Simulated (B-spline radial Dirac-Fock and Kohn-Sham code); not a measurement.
Calculated with a radial B-spline solver, using Dirac-Fock energy differences between relaxed states, corrected for Breit and QED terms. Free atoms and ions in their tabulated ground configurations, energies from the vacuum level.

Q: Order these levels by binding energy, lowest first.
A. Pb³⁺ 1s
B. Ta 1s
C. Tm⁷⁺ 1s
D. Er⁺ 1s
E. Am²⁺ 1s
F. Yb⁵⁺ 1s

A: D (57489.6 eV), C (59507.4 eV), F (61408.4 eV), B (67416.9 eV), A (88037.4 eV), E (124987.6 eV).
